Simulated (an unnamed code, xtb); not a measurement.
One start, two levels: C2H8GaN (intended: SMILES CN[CH2][GaH2]), torsions set: C1-N2-C3-Ga4 = 0 deg, H5-C1-N2-C3 = 180 deg, N2-C3-Ga4-H11 = -60 deg.

```xyz
12

C     -0.5612    -0.3611     1.1810
N      0.7881    -0.6040     0.7044
C      1.0514     0.0065    -0.5676
Ga    -0.4411     0.9862    -1.3144
H     -0.6346    -0.8855     2.1702
H     -1.3360    -0.6928     0.4657
H     -0.7607     0.7143     1.3586
H      0.9134    -1.6447     0.5851
H      1.9180     0.6942    -0.3992
H      1.4601    -0.7890    -1.2435
H     -1.8160     0.1143    -1.5985
H     -0.5814     2.4615    -1.3416
```
Charge 0, spin multiplicity 1.

With GFN2-xTB in xtb the first stationary point (minimum) lies 14.2 kcal/mol below the start; the intended bonds are there; point group C1.

**Question.** What does B3LYP (VWN5)/def2-TZVP, restricted (unnamed code) give from the same start?

**Answer.** The same connectivity: the first stationary point (minimum) lies 15.7 kcal/mol below the start; the intended bonds are there; point group C1.
Distances (Å): C1–N2 1.451, C1–H5 1.091, C1–H6 1.107, C1–H7 1.093, N2–C3 1.461, N2–H8 1.013, C3–Ga4 2.019, C3–H9 1.094, C3–H10 1.097, Ga4–H11 1.583, Ga4–H12 1.581; angles (°): N2–C1–H5 110.0, N2–C1–H6 113.8, N2–C1–H7 109.6, H5–C1–H6 108.1, H5–C1–H7 107.9, H6–C1–H7 107.3, C1–N2–C3 113.2, C1–N2–H8 109.7, C3–N2–H8 110.2, N2–C3–Ga4 117.7, N2–C3–H9 108.7, N2–C3–H10 109.1, Ga4–C3–H9 109.7, Ga4–C3–H10 105.9 (the first ones only). B3LYP (VWN5): Another start of this set ends 3.86 kcal/mol lower at this level (bonds 1 C–Ga, 5 C–H, 2 C–N, 2 Ga–H, 1 Ga–N, 1 H–N; C1). Bonds are judged by distance (1.2 times the sum of covalent radii, 1.32 for bridging hydrogen, 1.5 where pieces are held stiffly; atoms across a flat four-ring of two O, N, S or halogen bridges, and doubly bridged s-block atoms, are not joined).
